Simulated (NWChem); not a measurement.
|  | SMILES | formula | geometry optimised at |
|---|---|---|---|
| A | [OH][Zn][F] | ZnHOF | PBE-D3(BJ)/def2-SVP |
| B | [MgH][SeH] | MgH2Se | PBE-D3(BJ)/def2-SVP |
| C | [MgH][Cl] | MgHCl | B3LYP/6-31G* (spherical d) |
| D | [Cl][Be][SH] | BeHSCl | PBE0/def2-SVP |

Q: Rank by vertical ionisation energy (ΔSCF), lowest first, as NWChem gives it at B3LYP/def2-TZVP. Flexible species stand in one conformer each, which need not be the lowest.

A: B (9.09 eV), D (10.26 eV), C (10.66 eV), A (11.54 eV)
